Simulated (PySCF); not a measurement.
From one molecule to another.

First species: C₅H₁₂O₂Si.
InChI=1S/C5H12O2Si/c1-5(2)7-8(3)4-6/h4-5,8H,1-3H3/t8-/m1/s1

Second species: C9H11F.
Numbering: `[CH2:1]=[CH:2][C:3]1=[CH:4][C:5]([CH2:6][F:7])=[CH:8][CH2:9][CH2:10]1` (hydrogens: H11, H12 on C1; H13 on C2; H14 on C4; H15, H16 on C6; H17 on C8; H18, H19 on C9; H20, H21 on C10)

Levels: PBE0/pcSseg-1 for dipole moment, HOMO energy, LUMO energy and HOMO–LUMO gap; GFN2-xTB for rotational constant A and rotational constant C. Geometries: GFN2-xTB. Each species is one conformer at its optimised geometry, gas phase, non-relativistic unless stated; the electronic structure was computed with PySCF and density fitting.

The conformers computed, where there is a choice (atom-mapped SMILES and torsion angles):
- `[CH3:1][CH:2]([CH3:3])[O:4][Si@H:5]([CH3:6])[CH:7]=[O:8]`: C1–C2–O4–Si5 -168°, C2–O4–Si5–C6 -70°, O4–Si5–C7–O8 178°
- `[CH2:1]=[CH:2][C:3]1=[CH:4][C:5]([CH2:6][F:7])=[CH:8][CH2:9][CH2:10]1`: C1–C2–C3–C4 174°, C4–C5–C6–F7 178°

```csv
property,column X,column Y
dipole moment,3.77 D,1.51 D
HOMO energy,-6.65 eV,-6.02 eV
LUMO energy,-1.21 eV,-1.41 eV
HOMO–LUMO gap,5.44 eV,4.61 eV
rotational constant A,2.932 GHz,3.080 GHz
rotational constant C,0.751 GHz,0.600 GHz
```

**Question.** Which column belongs to which species?

**Answer.** Column X is the first species and column Y the second. The first has 20 atoms and 72 electrons, the second 21 and 74.

**Question.** How does each property change from the first species to the second?

**Answer.** dipole moment -2.26 D; HOMO energy +0.63 eV; LUMO energy -0.20 eV; HOMO–LUMO gap -0.83 eV; rotational constant A +0.148 GHz; rotational constant C -0.151 GHz.

On the first: A dipole of 3.77 D is allowed in C1, and pure rotational transitions are dipole-allowed. The dipole equals about 12.6 × 10⁻³⁰ C·m (1 D = 3.33564 × 10⁻³⁰ C·m).

On the second: The dipole matches unit charges of opposite sign 0.31 Å apart (1 e·Å = 4.8032 D).

Of two timed runs behind this (PBE0/pcSseg-1 NMR shielding; inputs of 20 to 21 atoms), the shorter took 68 s of wall time and the longer 1.7 min, on one thread of Arm Neoverse N1. The hosts were shared, so the times are rough.
